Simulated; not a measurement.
`C[CH](C)[GaH2]` + H₂ → `CCC` + `[GaH3]` at 400 K and 1 bar (hydrogenolysis of a C–Ga bond).

Calculated with an electronic-structure code (gas phase, PBE0-D4/def2-TZVP geometries, no zero-point term in ΔE). CCSD(T)/CBS adds triple-zeta CCSD(T) − MP2 to the extrapolated MP2 energy (def2 sets, frozen cores). This one scheme is used for every species. For Ga outer-core shells are correlated without core-valence functions, which leaves a few kJ/mol of doubt a bond. Scalar relativity is left out up to krypton.

```json
{"species": "`C[CH](C)[GaH2]`", "CCSD(T)/CBS energy (Eh)": "-2043.49535", "H − E (kJ/mol)": "310.6", "S (J/(mol·K))": "384.2"}
{"species": "H₂", "CCSD(T)/CBS energy (Eh)": "-1.17544", "H − E (kJ/mol)": "38.0", "S (J/(mol·K))": "139.0"}
{"species": "`CCC`", "CCSD(T)/CBS energy (Eh)": "-118.98051", "H − E (kJ/mol)": "294.1", "S (J/(mol·K))": "291.8"}
{"species": "`[GaH3]`", "CCSD(T)/CBS energy (Eh)": "-1925.70545", "H − E (kJ/mol)": "64.2", "S (J/(mol·K))": "231.8"}
```

H − E and S are ideal-gas, rigid-rotor, harmonic terms from PBE0-D4/def2-TZVP. For small species the MP2-based limit differs from directly extrapolated CCSD(T) by up to some mEh (0.8 for H₂); such offsets cancel only in part. 1 Eh = 2625.50 kJ/mol, R = 8.31446 J/(mol·K).

Question: By hand: ΔE, ΔH, ΔS and ΔG.

Answer: ΔE = (-118.98051) + (-1925.70545) − (-2043.49535) − (-1.17544) = -0.01517 Eh = -39.8 kJ/mol. Δ(H − E) = 294.1 + 64.2 − 310.6 − 38.0 = 9.7, so ΔH = -30.1 kJ/mol. ΔS = 291.8 + 231.8 − 384.2 − 139.0 = 0.4 J/(mol·K). ΔG = -30.1 − 400 × (0.4)/1000 = -30.3 kJ/mol.

Question: By hand: the equilibrium constant, and the temperature at which ΔG would vanish if ΔH and ΔS stayed fixed.

Answer: log₁₀ K = −ΔG/(RT ln 10) = 4.0. ΔH and −TΔS have one sign here, so there is no such temperature. One of them is within its doubt of zero, so this could turn.

The number of gas molecules stays the same, so ΔS is small and ΔH decides. A doubt of 5 kJ/mol in ΔE shifts log₁₀ K by 0.7 here. Modes under 60 cm⁻¹, often nearly free rotors, make the harmonic entropy too high. These are equilibria of isolated gas molecules and say nothing of rates. Largest T1 diagnostic: 0.013 (customary marks: 0.02 for closed shells, 0.045 for open ones).

Wall times of runs on species here (2 to 13 atoms): PBE0-D4/def2-TZVP relaxation (4 runs), 0.15 s to 1.8 min each; PBE0-D4/def2-TZVP vibrational analysis (4 runs), 0.15 s to 2.5 min each. They ran on 2 to 4 threads of Arm Neoverse V2 (where recorded). Some hosts were shared, so the times are rough. The program was a development build.
